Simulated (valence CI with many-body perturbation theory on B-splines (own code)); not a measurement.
**Cf XCII: calculated level list**

Level of theory: valence CI with perturbative core correlation (CI+MBPT): five valence electrons over a frozen Dirac-Fock core [He], radial functions for each j: 11 s, 11 p, 10 d, 8 f, 5 g, 2 h, with the one-electron correlation potential Σ1, the two-electron term Σ2, the three-electron term Σ3, Breit, model QED; selected CI, second order for the rest, scaled by the run's own slope (own B-spline code, finite nucleus).

No measured spectrum was set against this ion. As an estimate, large intervals hold to a few tenths of a per cent, small ones and those within an open d or f shell to about a per cent. Among the levels kept, up to 7700 cm⁻¹ of a level comes from second order outside the variational space, and about a tenth of that is noise between levels of different J, which matters for small intervals.

Levels 46 to 90 of 149, with energies above the lowest level, (2s^2 2p1/2^2 2p3/2) J=3/2. "Leading %" is the weight of the configuration and term that name the level; weights of strongly mixed levels are sums over their largest components and can fall short. In the jj column 3d3/2^4 stands for four electrons in 3d with j = 3/2.

| No. | Configuration | Term | J | E (eV) | Leading % | Second component | Leading jj |
| --- | --- | --- | --- | --- | --- | --- | --- |
| 46 | 2s²2p²3d | ⁴F | 5/2 | 22539 | 50 | 40 % 2s²2p²3d ²F | 2s^2 2p1/2 2p3/2 3d3/2 (100 %) |
| 47 | 2s²2p²3d | ⁴F | 3/2 | 22540 | 43 | 25 % 2s²2p²3d ²P | 2s^2 2p1/2 2p3/2 3d3/2 (100 %) |
| 48 | 2s²2p²3d | ⁴D | 1/2 | 22553 | 76 | 16 % 2s²2p²3d ²P | 2s^2 2p1/2 2p3/2 3d3/2 (100 %) |
| 49 | 2s²2p²3d | ²G | 7/2 | 22554 | 58 | 25 % 2s²2p²3d ²F | 2s^2 2p1/2 2p3/2 3d3/2 (100 %) |
| 50 | 2s²2p²3d | ²D | 5/2 | 22573 | 38 | 29 % 2s²2p²3d ²F | 2s^2 2p1/2 2p3/2 3d3/2 (100 %) |
| 51 | 2s²2p²3d | ²D | 3/2 | 22579 | 48 | 19 % 2s²2p²3d ²P | 2s^2 2p1/2 2p3/2 3d3/2 (100 %) |
| 52 | 2s²2p²3d | ²P | 1/2 | 22595 | 40 | 29 % 2s²2p²3d ⁴P | 2s^2 2p1/2 2p3/2 3d3/2 (100 %) |
| 53 | 2s2p³3p | ⁴D | 7/2 | 22877 | 26 | 24 % 2s²2p²3d ⁴D | 2s 2p1/2^2 2p3/2 3p3/2 (52 %) |
| 54 | 2s2p³3p | ²P | 3/2 | 22903 | 18 | 12 % 2s2p³3p ⁴P | 2s 2p1/2^2 2p3/2 3p3/2 (68 %) |
| 55 | 2s2p³3p | ⁴D | 7/2 | 22907 | 23 | 23 % 2s²2p²3d ⁴F | 2s^2 2p1/2 2p3/2 3d5/2 (53 %) |
| 56 | 2s²2p²4p | ²P° | 3/2 | 22907 | 36 | 19 % 2s²2p²4p ⁴D° | 2s^2 2p1/2^2 4p3/2 (100 %) |
| 57 | 2s²2p²3d | ²G | 9/2 | 22908 | 66 | 34 % 2s²2p²3d ⁴F | 2s^2 2p1/2 2p3/2 3d5/2 (100 %) |
| 58 | 2s²2p²3d | ²F | 5/2 | 22917 | 44 | 17 % 2s²2p²3d ⁴D | 2s^2 2p1/2 2p3/2 3d5/2 (99 %) |
| 59 | 2s²2p²3d | ²P | 3/2 | 22921 | 28 | 15 % 2s²2p²3d ⁴P | 2s^2 2p1/2 2p3/2 3d5/2 (68 %) |
| 60 | 2s²2p²3d | ²D | 5/2 | 22925 | 22 | 16 % 2s²2p²3d ⁴P | 2s^2 2p1/2 2p3/2 3d5/2 (52 %) |
| 61 | 2s²2p²3d | ²F | 7/2 | 22944 | 71 | 13 % 2s²2p²3d ⁴F | 2s^2 2p1/2 2p3/2 3d5/2 (99 %) |
| 62 | 2s2p³3p | ²P | 1/2 | 22944 | 42 | 21 % 2s2p³3p ⁴P | 2s 2p1/2^2 2p3/2 3p3/2 (99 %) |
| 63 | 2s²2p²3d | ⁴P | 5/2 | 22946 | 17 | 17 % 2s²2p²3d ²D | 2s 2p1/2^2 2p3/2 3p3/2 (52 %) |
| 64 | 2s²2p²4d | ²D | 3/2 | 22950 | 21 | 20 % 2s²2p²4d ⁴F | 2s^2 2p1/2^2 4d3/2 (64 %) |
| 65 | 2s²2p²3d | ²P | 1/2 | 22963 | 53 | 38 % 2s²2p²3d ²S | 2s^2 2p1/2 2p3/2 3d5/2 (98 %) |
| 66 | 2s²2p²3d | ²D | 3/2 | 22965 | 29 | 17 % 2s²2p²3d ²P | 2s^2 2p1/2 2p3/2 3d5/2 (63 %) |
| 67 | 2s2p³3d | ⁴D° | 5/2 | 23037 | 30 | 15 % 2s2p³3d ⁶D° | 2s 2p1/2^2 2p3/2 3d3/2 (100 %) |
| 68 | 2s2p³3p | ²D | 5/2 | 23038 | 34 | 21 % 2s2p³3p ⁴P | 2s 2p1/2^2 2p3/2 3p3/2 (99 %) |
| 69 | 2s2p³3d | ⁴D° | 3/2 | 23047 | 30 | 20 % 2s2p³3d ⁶D° | 2s 2p1/2^2 2p3/2 3d3/2 (100 %) |
| 70 | 2s2p³3d | ²F° | 7/2 | 23047 | 29 | 21 % 2s2p³3d ⁴F° | 2s 2p1/2^2 2p3/2 3d3/2 (100 %) |
| 71 | 2s2p³3d | ⁴P° | 1/2 | 23058 | 47 | 23 % 2s2p³3d ⁶D° | 2s 2p1/2^2 2p3/2 3d3/2 (100 %) |
| 72 | 2s2p³3p | ²P | 3/2 | 23066 | 39 | 22 % 2s2p³3p ²D | 2s 2p1/2^2 2p3/2 3p3/2 (99 %) |
| 73 | 2s2p³3p | ⁴P | 1/2 | 23074 | 35 | 27 % 2s2p³3p ²P | 2s 2p1/2^2 2p3/2 3p3/2 (98 %) |
| 74 | 2s²2p²4d | ²D | 5/2 | 23116 | 38 | 17 % 2s²2p²4d ⁴D | 2s^2 2p1/2^2 4d5/2 (100 %) |
| 75 | 2s²2p²4f | ²F° | 5/2 | 23123 | 26 | 23 % 2s²2p²4f ⁴G° | 2s^2 2p1/2^2 4f5/2 (81 %) |
| 76 | 2s2p³3d | ²D° | 3/2 | 23173 | 40 | 21 % 2s2p³3d ⁴F° | 2s 2p1/2^2 2p3/2 3d3/2 (99 %) |
| 77 | 2s2p³3d | ²F° | 5/2 | 23189 | 24 | 16 % 2s2p³3d ⁴G° | 2s 2p1/2^2 2p3/2 3d3/2 (80 %) |
| 78 | 2s2p³3d | ⁴D° | 1/2 | 23192 | 44 | 32 % 2s2p³3d ²P° | 2s 2p1/2^2 2p3/2 3d3/2 (100 %) |
| 79 | 2s²2p²4f | ²F° | 7/2 | 23205 | 38 | 17 % 2s²2p²4f ²G° | 2s^2 2p1/2^2 4f7/2 (99 %) |
| 80 | 2s2p³3d | ⁴F° | 9/2 | 23384 | 52 | 24 % 2s2p³3d ⁶D° | 2s 2p1/2^2 2p3/2 3d5/2 (100 %) |
| 81 | 2s2p³3d | ⁴D° | 5/2 | 23419 | 29 | 20 % 2s2p³3d ²D° | 2s 2p1/2^2 2p3/2 3d5/2 (100 %) |
| 82 | 2s2p³3d | ⁴D° | 7/2 | 23424 | 41 | 18 % 2s2p³3d ²F° | 2s 2p1/2^2 2p3/2 3d5/2 (100 %) |
| 83 | 2s2p³3d | ²D° | 3/2 | 23438 | 32 | 20 % 2s2p³3d ⁴D° | 2s 2p1/2^2 2p3/2 3d5/2 (99 %) |
| 84 | 2s2p³3d | ²P° | 1/2 | 23465 | 51 | 23 % 2s2p³3d ⁴D° | 2s 2p1/2^2 2p3/2 3d5/2 (100 %) |
| 85 | 2s2p³3d | ²F° | 7/2 | 23537 | 36 | 22 % 2s2p³3d ⁴D° | 2s 2p1/2^2 2p3/2 3d5/2 (99 %) |
| 86 | 2s2p³3d | ²D° | 5/2 | 23557 | 41 | 11 % 2s2p³3d ⁴D° | 2s 2p1/2^2 2p3/2 3d5/2 (100 %) |
| 87 | 2s2p³3d | ²P° | 3/2 | 23562 | 34 | 17 % 2s2p³3d ²D° | 2s 2p1/2^2 2p3/2 3d5/2 (100 %) |
| 88 | 2s²2p²5s | ⁴P | 1/2 | 25286 | 45 | 33 % 2s²2p²5s ²S | 2s^2 2p1/2^2 5s (100 %) |
| 89 | 2s²2p²5p | ²P° | 1/2 | 25320 | 48 | 37 % 2s²2p²5p ⁴D° | 2s^2 2p1/2^2 5p1/2 (100 %) |
| 90 | 2s²2p²5p | ²P° | 3/2 | 25655 | 36 | 19 % 2s²2p²5p ⁴D° | 2s^2 2p1/2^2 5p3/2 (100 %) |

Cost: the run behind this took 2.4 min on one thread of Arm Neoverse V1. The host was shared, so the time is rough.
